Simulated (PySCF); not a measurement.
Geometry:
```
atom   x (Å)   y (Å)   z (Å)
 Mo1   0.439   0.011   0.730
  O2  -0.039   0.047   2.341
  O3   2.121  -0.006   0.729
  O4  -0.192   1.499  -0.161
  C5  -0.072   2.925  -0.191
  C6   1.182   3.264  -0.986
  C7  -1.329   3.441  -0.878
  C8   0.023   3.437   1.241
  H9   1.318   4.354  -1.051
 H10   2.071   2.831  -0.503
 H11   1.110   2.859  -2.006
 H12  -1.413   3.017  -1.889
 H13  -1.302   4.538  -0.959
 H14  -2.222   3.153  -0.305
 H15   0.929   3.052   1.734
 H16  -0.851   3.116   1.826
 H17   0.068   4.536   1.254
 O18  -0.224  -1.501  -0.095
 C19  -0.152  -2.929  -0.066
 C20  -0.408  -3.395   1.361
 C21  -1.241  -3.421  -1.010
 C22   1.233  -3.340  -0.547
 H23  -0.405  -4.494   1.414
 H24   0.370  -3.018   2.042
 H25  -1.383  -3.030   1.717
 H26  -2.227  -3.077  -0.667
 H27  -1.248  -4.521  -1.051
 H28  -1.071  -3.033  -2.025
 H29   2.010  -2.927   0.114
 H30   1.412  -2.964  -1.565
 H31   1.331  -4.435  -0.556
```

Computational details: KT2/pcSseg-1 (def2-TZVP on Mo) with gauge-including orbitals, geometry: PBE0-D3(BJ)/def2-SVP, in PySCF (equivalent nuclei averaged, no solvent, a single conformation, scalar relativity only through the core potential).

Referencing at the same level of theory: TMS for 13C and 1H; H2O for 17O.

```csv
atoms,nucleus,count,δ (ppm)
C5/C19,13C,2,86.9
C6/C7/C8/C20/C21/C22,13C,6,?
H9/H10/H11/H12/H13/H14/H15/H16/H17/H23/H24/H25/H26/H27/H28/H29/H30/H31,1H,18,1.45
O2/O3,17O,2,843.0
O4/O18,17O,2,?
```

Complete the table.

## Answers


- C6/C7/C8/C20/C21/C22: 31.5 ppm, carbon bonded to C, 3 H
- O4/O18: 344.7 ppm, oxygen bonded to C, Mo

Mo is described by an effective core potential, so it has no shielding of its own here; spin–orbit effects on the atoms bonded to it, which can be large, are absent, and the values of these neighbours are rough. Shifts are as computed, not scaled to solution data. Of 1328 compounds with measured shifts, 309 miss one by over three times the rms of a fit or turn the order of signals round; such compounds aren't used in these exercises. Signals without a measured value on file couldn't be tested in this way. Unscaled 17O shifts of doubly bonded oxygen tend to come out too high, by tens of ppm or more. Experimental scales use liquid or dissolved standards, which lie at an offset from isolated H2O (liquid H2O: subtract about 36 ppm).

Cost: the KT2/pcSseg-1 Mo:def2-TZVP NMR shielding run behind this (31 atoms in its input) took 1.8 min of wall time on 2 threads of AMD EPYC 7R43, with a peak memory of 2.5 GiB. The host was shared with other jobs.
